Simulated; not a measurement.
The input:
Input:
```yaml
crystal:
  periodic: [false, false, false]
  atoms:
    - {symbol: B, position_ang: [0.00000000, 0.00000000, 0.00000000]}
basis:
  gaussian:
    orbitals: def2-SVP
hamiltonian:
  xc: hf
magnetization: {spin_polarized: true, initial_magnetization: 1}
```

Q: Predict the total energy from the program with HF/def2-SVP.

A: -24.5006 Eh

Q: What number of basis functions does HF/def2-SVP give?

A: 14

Q: What <S^2> does HF/def2-SVP give?

A: 0.756
